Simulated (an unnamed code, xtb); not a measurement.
**CH4F2SnTe: which of two structures lies lower**

Structure I: a singlet given by its coordinates. Structure II: a singlet given by its coordinates. Both are isolated molecules in the gas phase, relaxed with r2SCAN-D4/def2-SVP.

I (Å):

```yaml
atoms:
  - { symbol: C, position_ang: [0.8968, 2.0511, -0.7624] }
  - { symbol: F, position_ang: [2.3989, 1.1572, 1.6260] }
  - { symbol: F, position_ang: [3.2506, 2.9727, -2.1554] }
  - { symbol: Sn, position_ang: [3.3391, -0.4094, 0.5252] }
  - { symbol: Te, position_ang: [2.9655, 2.3606, -0.2983] }
  - { symbol: H, position_ang: [0.4510, 1.5753, 0.1200] }
  - { symbol: H, position_ang: [0.4387, 3.0281, -0.9633] }
  - { symbol: H, position_ang: [0.8355, 1.4067, -1.6484] }
  - { symbol: H, position_ang: [4.9366, 0.1118, 1.1330] }
```

Close contacts (Å): C1–Te5 2.14, F2–Sn4 2.13, F2–Te5 2.34, F3–Te5 1.98, Sn4–Te5 2.91, C1–H6 1.10, C1–H7 1.10, C1–H8 1.10, Sn4–H9 1.79.

II (Å):

```xyz
9

C     0.6155    1.5152   -1.2086
F     3.5364    2.4766   -1.1310
F     3.5676    1.0986    2.9075
Sn    2.6088    0.5788   -1.3907
Te    3.4193    1.9410    1.1279
H     0.0023    1.0247   -0.4344
H     0.7307    2.5814   -0.9556
H     0.0755    1.4399   -2.1670
H     4.9970    1.5188    0.7926
```

Close contacts (Å): C1–Sn4 2.21, F2–Sn4 2.13, F2–Te5 2.32, F3–Te5 1.97, Sn4–Te5 2.98, C1–H6 1.10, C1–H7 1.10, C1–H8 1.10, Te5–H9 1.67.

Quicker runs give these differences E(II) − E(I): GFN2-xTB +14.54 kJ/mol; HF/STO-3G +18.32 kJ/mol (at GFN2-xTB geometries); r2SCAN-D4/def2-SVP//GFN2-xTB +16.00 kJ/mol.

**Question.** Estimate E(II) − E(I) at the level CCSD(T)/def2-SVP + ΔMP2/def2-TZVPP.

**Answer.** Too close to call at this level: CCSD(T)/def2-SVP + ΔMP2/def2-TZVPP gives E(II) − E(I) = −0.99 kJ/mol.

Level by level:

| level | geometry | E(II) − E(I) (kJ/mol) | departure from the last row (kJ/mol) | job, with rough time for the two |
| --- | --- | --- | --- | --- |
| GFN2-xTB | GFN2-xTB | +14.54 | +15.53 | optimisation |
| HF/STO-3G | GFN2-xTB | +18.32 | +19.30 | single point, 3 s |
| r2SCAN-D4/def2-SVP//GFN2-xTB | GFN2-xTB | +16.00 | +16.99 | single point, 5.6 s |
| r2SCAN-D4/def2-SVP | r2SCAN-D4/def2-SVP | +2.99 | +3.97 | optimisation, 1.8 min |
| HF/def2-SVP | r2SCAN-D4/def2-SVP | −1.67 | −0.68 | part of the CCSD(T) run |
| MP2/def2-SVP | r2SCAN-D4/def2-SVP | −3.60 | −2.61 | part of the CCSD(T) run |
| CCSD(T)/def2-SVP | r2SCAN-D4/def2-SVP | −1.63 | −0.65 | single point |
| CCSD(T)/def2-SVP + ΔMP2/def2-TZVPP | r2SCAN-D4/def2-SVP | −0.99 |  | single point, 1.7 min |

The largest departure from CCSD(T)/def2-SVP + ΔMP2/def2-TZVPP is that of HF/STO-3G, 19.30 kJ/mol. The last row adds to CCSD(T) the change of the MP2 difference between the two basis sets, here +0.65 kJ/mol.

With harmonic frequencies from r2SCAN-D4/def2-SVP (ideal gas, rigid rotor, one conformer each, 1000 K, 1 atm): the zero-point term adds −1.09 kJ/mol; ΔH is −0.87 and ΔG −8.92 kJ/mol.

The correlated steps freeze 11 core orbitals; the filled d shell of Sn and Te is correlated, in a basis made for valence electrons. Atoms past krypton carry core potentials in the def2 sets, other sets are all-electron and non-relativistic, and no spin–orbit term is included. Run with the unnamed code, xtb 6.7.1; the last row on 2 threads of Arm Neoverse V1 on a shared host.
